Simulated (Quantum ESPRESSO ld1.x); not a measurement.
Results of a calculation; reference values are marked as such.
Task: Rn3+, 83 electrons, occupied as [Hg] 6p3. Code: ld1.x of Quantum ESPRESSO 7.5. Model: scalar-relativistic Kohn-Sham, PBE, spin-unpolarised, spherical densities, point nucleus. Some entries of the table are withheld. Estimate them.

orbital  occ.  eigenvalue (eV)  <r> (bohr)  r(max) (bohr)
1s          2         -98684.7     0.01503         0.0091
2s          2         -17995.7     0.06322          0.054
2p          6         -15257.1     0.05800          0.045
3s          2         -4437.31      0.1631          0.150
3p          6         -3663.29      0.1660          0.152
3d         10         -2923.65      0.1506          0.124
4s          2         -1081.92      0.3565          0.337
4p          6         -828.611      0.3816          0.357
4d         10              (1)      0.3987          0.363
4f         14         -248.229      0.4071          0.322
5s          2         -233.024      0.7684          0.722
5p          6         -159.102      0.8699          0.801
5d         10         -77.3716       1.069          0.932
6s          2         -50.9513       1.774           1.62
6p          3              (2)       2.161            (3)

Result: 
(1) 4d eigenvalue (eV): -550.899
(2) 6p eigenvalue (eV): -34.5802
(3) 6p r(max) (bohr): 1.95

Run time: the calculation behind this took 1.6 s (wall time) on one thread (processor not recorded).
